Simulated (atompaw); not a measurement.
# Pseudopotential generation for chromium: PAW (atompaw), PBE, scalar-relativistic.

- Element: Cr
- Generator: atompaw 4.2.0.5
- Type: PAW
- Functional: PBE
- Relativity: scalar-relativistic
- Frozen core: [Ne]
- Valence charge: 14
- Reference configuration: 3s2 3p6 3d5 4s1 4p0
- Partial waves: 3s (bound): rc 1.30 bohr; 4s (bound): rc 1.45 bohr; 3p (bound): rc 1.15 bohr; 4p (bound, empty): rc 1.45 bohr; 3d (bound): rc 1.00 bohr; 3d channel at 3.5 Ry: rc 1.45 bohr
- Local potential: troulliermartins scheme with l = 3 at -0.5 Ry, radius 1.25 bohr
- Core correction: smooth core density matched at 1.45 bohr
- Augmentation charge: sinc compensation charge, radius 1.45 bohr; PAW radius 1.45 bohr; waves and projectors: custom polynom vanderbiltortho

All-electron outer shells of the reference configuration (PBE, scalar-relativistic, ld1.x):

| shell | level (eV) | outermost node (bohr) | outermost maximum (bohr) |
| --- | --- | --- | --- |
| 2s | -667.15 | 0.09 | 0.24 |
| 2p | -560.70 | – | 0.20 |
| 3s | -73.99 | 0.36 | 0.78 |
| 3p | -45.44 | 0.33 | 0.80 |
| 4s | -4.01 | 1.12 | 2.74 |
| 3d | -2.91 | – | 0.84 |
| 4p | -0.99 | 1.25 | 3.94 |

What the tests gave:

| Item | Value |
| --- | --- |
| Cutoffs needed | 90 Ry and 180 Ry (the cutoffs (Ry, on a coarse ladder) from which the occupation-weighted sum of valence levels, in a spherical-Bessel basis at the reference potential, stays within 10 and 1 mRy of its value at 400 Ry) |
| Ghost test | no extra level below or beside the all-electron valence levels (s, p, d, f tested) (spherical-Bessel basis up to 400 Ry, 20 bohr box) |
| Lowest eigenvalue of the overlap operator | 0.53 (d channel) |
| Overlap eigenvalues printed by atompaw (projector basis) | 0.638, 0.792, 0.918, 246, 1.05e+04, 2.88e+04 |
| Share of each valence orbital outside the PAW sphere | 3s 7 %, 4s 97 %, 3p 11 %, 4p 99 %, 3d 40 % |

Generation and tests took about 7.3 s on one core of a shared server CPU.
